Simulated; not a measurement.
Input (PBE0/STO-3G):

Input:
```yaml
crystal:
  periodic: [false, false, false]
  atoms:
    - {symbol: C, position_ang: [-1.10027630, 0.11721448, 0.11355646]}
    - {symbol: N, position_ang: [0.21721531, -0.02314035, -0.02241819]}
    - {symbol: C, position_ang: [1.38591868, -0.14764449, -0.14303682]}
    - {symbol: H, position_ang: [-1.62895613, -0.53962820, 0.78765224]}
    - {symbol: H, position_ang: [-1.60540531, 0.88419074, -0.45384278]}
basis:
  gaussian:
    orbitals: STO-3G
hamiltonian:
  xc: {name: PBE0}
magnetization: {spin_polarized: true, initial_magnetization: 1}
```

Output:

```
WARN dft: RAYON_NUM_THREADS=1 ignored (pool sized by the plan → 1); use --threads N
Functional definition: PBE0
integrals: 0.01 GiB planned
231 factors; integrals over basis functions are off by at most 2.8e-5 eV
mean field: 0.07 GiB planned
mean field evaluation 1: about -3542.4460 eV, gradient 9.8e0 eV
mean field evaluation 2: about -3541.7250 eV, gradient 1.5e1 eV
mean field evaluation 4: about -3543.1689 eV, gradient 8.9e-1 eV
mean field evaluation 8: about -3543.1299 eV, gradient 1.9e-2 eV
mean field evaluation 16: about -3543.1299 eV, gradient 3.2e-5 eV
mean field -3543.12994236 eV, -130.2076237621 hartree, gradient 3.2e-5 eV, S^2 0.764843; 0 other end points of the search recorded, 0 dependent functions left out
reference -3543.12995309 eV, -130.2076241562 hartree; 11, 10 occupied and 6, 7 virtual orbitals, 231 factors
Total energy: -3543.12995309 eV, -130.2076241562 hartree
```
